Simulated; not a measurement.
Reactions of `O[SiH2][CH2][GeH2][OH]`.

Program: an electronic-structure code. Geometries: PBE0-D4/def2-TZVP. ΔE: electronic, gas phase. CCSD(T)/CBS is the MP2 limit (def2-TZVPP, def2-QZVPP) plus CCSD(T) − MP2 in def2-TZVPP, frozen cores. This one scheme is used for every species. DFT in def2-TZVPP. For Br, Ge outer-core shells are correlated without core-valence functions, which leaves a few kJ/mol of doubt a bond. Scalar relativity is left out up to krypton. One conformer a species, not always the lowest.

```tsv
reaction	PBE-D4 (kcal/mol)	B2PLYP (kcal/mol)	PBE0-D4 (kcal/mol)
`O[SiH2][CH2][GeH2][OH]` + HBr → `O[SiH2]CBr` + `[OH][GeH3]`	18.5	17.9	19.2
`O[SiH2][CH2][GeH2][OH]` + `N[SiH](O)Cl` → `[OH][GeH2][NH][SiH](O)Cl` + `C[SiH2]O`	-3.9	-5.2	-4.0
`O[SiH2][CH2][GeH2][OH]` + `OBS` → `[OH][GeH2][OH]` + `O[SiH2]CBS`	19.2	18.9	19.5
`O[SiH2][CH2][GeH2][OH]` + `N=CCl` → `N=C[SiH2]O` + `[OH][GeH2][CH2]Cl`	16.8	15.2	16.5
`O[SiH2][CH2][GeH2][OH]` + `O[SiH2]C#[C][GeH3]` → `O[SiH2]C#[C][GeH2][OH]` + `O[SiH2][CH2][GeH3]`	5.6	5.1	5.6
`O[SiH2][CH2][GeH2][OH]` + `NC([SiH3])=S` → `NC(=S)[SiH2]O` + `[OH][GeH2][CH2][SiH3]`	2.0	1.9	2.0
`O[SiH2][CH2][GeH2][OH]` + `O[SiH](F)[SiH2]S` → `[OH][GeH2][SiH](O)F` + `O[SiH2]C[SiH2]S`	1.9	0.6	1.7
`O[SiH2][CH2][GeH2][OH]` + `N[SiH](O)F` → `[OH][GeH2][NH][SiH](O)F` + `C[SiH2]O`	-4.0	-5.3	-4.1
`O[SiH2][CH2][GeH2][OH]` + `SS` → `[OH][GeH2][S]S` + `C[SiH2]O`	-11.0	-10.5	-10.3
`O[SiH2][CH2][GeH2][OH]` + `NB(F)Cl` → `O[SiH2]B(F)Cl` + `N[CH2][GeH2][OH]`	60.2	63.5	62.6
```

Task: Give the CCSD(T)/CBS values in the same order. (Estimate.)

Result: Computed: 19.6, -4.4, 19.6, 14.8, 5.5, 2.1, 1.6, -4.4, -9.1, 63.6 kcal/mol.

Largest T1 diagnostic: 0.018, for `NC([SiH3])=S`.

Wall-clock times of runs on species here (2 to 13 atoms): PBE-D4/def2-TZVPP single point (29 runs), 0.4 to 4.9 s each on 2 to 4 threads, plus one NVIDIA H100 GPU for 4 of the runs; PBE0-D4/def2-TZVP vibrational analysis (20 runs), 3.5 s to 4.9 min each on 2 to 4 threads. They ran on various AMD EPYC, Arm Neoverse and Intel Xeon processors (where recorded). Some hosts and some GPUs were shared with other jobs. The program was a development build.
